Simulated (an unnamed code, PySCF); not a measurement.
Energy difference R1 + R2 → 2 P1, each structure at its B3LYP-D3(BJ)/def2-SVP stationary point, reached from a drawn start (curvature not checked).
R1: H6O7Si2 (SMILES O[Si](O)(O)O[Si](O)(O)O), charge 0, multiplicity 1.
R2, B2H4O5 (SMILES OB(O)OB(O)O) (charge 0, multiplicity 1):
| atom | x (Å) | y (Å) | z (Å) |
|---|---|---|---|
| O | -1.0806 | -0.1053 | -1.4839 |
| B | -0.7976 | -0.7905 | -0.3334 |
| O | -1.5827 | -1.7746 | 0.2037 |
| O | 0.3728 | -0.5205 | 0.3171 |
| B | 1.0256 | 0.6574 | 0.5547 |
| O | 2.3710 | 0.6536 | 0.8079 |
| O | 0.3384 | 1.8332 | 0.5842 |
| H | -1.9249 | -0.3146 | -1.8960 |
| H | -2.3809 | -1.9797 | -0.2934 |
| H | 2.7387 | -0.2374 | 0.7623 |
| H | 0.9201 | 2.5785 | 0.7766 |
P1: BH5O6Si (SMILES OB(O)O[Si](O)(O)O), charge 0, multiplicity 1.

P less R. No zero-point or thermal terms. One arrangement of each flexible species, with no search for the lowest.

Correlated levels freeze the cores. CBS: X⁻³ extrapolation of the correlation energy, Hartree–Fock from the larger set.

The values were computed with the unnamed code (Gaussian basis) for Hartree–Fock, density functionals and correlated methods; PySCF for the D3/D4 terms. All values are computed, each at the level named.

PBE/def2-TZVPP gives 3.24 kcal/mol for the reaction energy.

**Question.** How do the other levels lie against it? Give each less PBE: PBE-D3(BJ)/def2-TZVPP, r2SCAN/def2-TZVPP, PBE0/def2-TZVPP, wB97M-V/def2-TZVPP, MP2/CBS(cc-pV(T+d)Z, cc-pV(Q+d)Z), MP2/CBS(cc-pV(T+d)Z, cc-pV(Q+d)Z) + ΔCCSD(T)/cc-pV(T+d)Z.

**Answer.** PBE-D3(BJ)/def2-TZVPP 0.02; r2SCAN/def2-TZVPP 0.03; PBE0/def2-TZVPP 0.18; wB97M-V/def2-TZVPP 0.08; MP2/CBS(cc-pV(T+d)Z, cc-pV(Q+d)Z) -0.04; MP2/CBS(cc-pV(T+d)Z, cc-pV(Q+d)Z) + ΔCCSD(T)/cc-pV(T+d)Z -0.13 kcal/mol. 4 of 6 lie above PBE; the widest gap is to PBE0/def2-TZVPP.

The unnamed code is an electronic-structure program.
